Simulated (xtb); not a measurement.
Br$_{3}$Pb (SMILES [Br][Pb-]([Br])[Br]), charge -1, singlet, geometry from GFN2-xTB (such geometries of metal compounds can be far from the true shape).

Here is a job for xtb.
```
$ xtb mol.xyz --gfn 1 --chrg -1 --ohess --json

# file mol.xyz
4

Pb     0.00381371    -0.00015158     0.64375725
Br     0.60057734    -2.35520043    -0.50687391
Br     1.73497476     1.70048433    -0.51263926
Br    -2.34448708     0.65507125    -0.48871810
```

Task: Estimate the harmonic frequencies (imaginary ones negative) that GFN1-xTB in xtb 6.7.1 returns for this input.

Result: 55, 55, 69, 198, 198, 203 cm⁻¹

Task: What HOMO-LUMO gap does GFN1-xTB give?

Result: 5.13 eV

Task: Predict the total energy at the end of the optimisation from GFN1-xTB.

Result: -13.6177 Eh
